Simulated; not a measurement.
Hg3+, 77 electrons, occupied as [Xe] 4f14 5d9. Calculated with a radial shooting solver on a logarithmic mesh with Libxc functionals: Dirac Kohn-Sham, OLYP, spin-unpolarised, spherical densities, finite nucleus; open shells fill j = l - 1/2 first; Fermi nuclear charge, rms radius 5.4648 fm.

Normalised radial functions P(r) = r R(r) (large component), r in bohr:

| r | 5s1/2 | 5p1/2 | 5p3/2 |
|---|---|---|---|
| 0.001942 | 0.1359 | 0.0207 | 0.0052 |
| 0.002243 | 0.1483 | 0.0243 | 0.0068 |
| 0.00259 | 0.1611 | 0.0286 | 0.0088 |
| 0.002991 | 0.1739 | 0.0337 | 0.0114 |
| 0.003427 | 0.1857 | 0.0395 | 0.0146 |
| 0.003957 | 0.1974 | 0.0468 | 0.0188 |
| 0.00457 | 0.2078 | 0.0556 | 0.0241 |
| 0.005236 | 0.2156 | 0.0654 | 0.0304 |
| 0.006047 | 0.2210 | 0.0776 | 0.0388 |
| 0.006984 | 0.2222 | 0.0921 | 0.0491 |
| 0.008001 | 0.2183 | 0.1080 | 0.0611 |
| 0.009241 | 0.2077 | 0.1275 | 0.0764 |
| 0.01067 | 0.1890 | 0.1496 | 0.0947 |
| 0.01223 | 0.1625 | 0.1730 | 0.1150 |
| 0.01412 | 0.1243 | 0.1998 | 0.1397 |
| 0.01631 | 0.0749 | 0.2282 | 0.1674 |
| 0.01868 | 0.0183 | 0.2550 | 0.1956 |
| 0.02158 | -0.0506 | 0.2815 | 0.2264 |
| 0.02492 | -0.1255 | 0.3032 | 0.2559 |
| 0.02855 | -0.1969 | 0.3158 | 0.2798 |
| 0.03297 | -0.2658 | 0.3162 | 0.2967 |
| 0.03808 | -0.3182 | 0.2984 | 0.3000 |
| 0.04362 | -0.3423 | 0.2601 | 0.2853 |
| 0.05038 | -0.3303 | 0.1932 | 0.2457 |
| 0.05818 | -0.2713 | 0.0982 | 0.1775 |
| 0.0672 | -0.1625 | -0.0215 | 0.0802 |
| 0.07698 | -0.0197 | -0.1486 | -0.0342 |
| 0.08891 | 0.1562 | -0.2817 | -0.1678 |
| 0.1027 | 0.3269 | -0.3899 | -0.2947 |
| 0.1176 | 0.4468 | -0.4444 | -0.3850 |
| 0.1359 | 0.4899 | -0.4270 | -0.4223 |
| 0.1569 | 0.4164 | -0.3173 | -0.3765 |
| 0.1798 | 0.2341 | -0.1320 | -0.2484 |
| 0.2076 | -0.0502 | 0.1228 | -0.0352 |
| 0.2398 | -0.3627 | 0.3850 | 0.2193 |
| 0.2747 | -0.6019 | 0.5766 | 0.4426 |
| 0.3172 | -0.7100 | 0.6560 | 0.5950 |
| 0.3664 | -0.6131 | 0.5666 | 0.6051 |
| 0.4197 | -0.3333 | 0.3265 | 0.4618 |
| 0.4847 | 0.1028 | -0.0495 | 0.1662 |
| 0.5598 | 0.5787 | -0.4720 | -0.2193 |
| 0.6414 | 0.9606 | -0.8311 | -0.5913 |
| 0.7407 | 1.2095 | -1.0957 | -0.9142 |
| 0.8554 | 1.2632 | -1.2005 | -1.1052 |
| 0.9801 | 1.1524 | -1.1532 | -1.1432 |
| 1.132 | 0.9237 | -0.9852 | -1.0487 |
| 1.307 | 0.6557 | -0.7540 | -0.8606 |
| 1.51 | 0.4119 | -0.5176 | -0.6349 |
| 1.73 | 0.2360 | -0.3271 | -0.4313 |
| 1.997 | 0.1144 | -0.1789 | -0.2564 |
| 2.307 | 0.0476 | -0.0858 | -0.1349 |
| 2.643 | 0.0179 | -0.0377 | -0.0653 |
| 3.052 | 0.0053 | -0.0136 | -0.0265 |
| 3.525 | 0.0013 | -0.0041 | -0.0091 |
| 4.038 | 0.0003 | -0.0011 | -0.0028 |
| 4.664 | 0.0000 | -0.0002 | -0.0006 |

5s1/2: eigenvalue -152.26 eV, 4 radial nodes at r = 0.0194, 0.0783, 0.203, 0.470 bohr, <r> = 0.900 bohr, 90 % of the charge inside 1.29 bohr. 5p1/2: eigenvalue -114.24 eV, 3 radial nodes at r = 0.0656, 0.194, 0.476 bohr, <r> = 0.967 bohr, 90 % of the charge inside 1.40 bohr. 5p3/2: eigenvalue -95.738 eV, 3 radial nodes at r = 0.0741, 0.212, 0.517 bohr, <r> = 1.06 bohr, 90 % of the charge inside 1.53 bohr.

Timing: the run behind this took 0.2 s of wall time on one thread (processor not recorded).
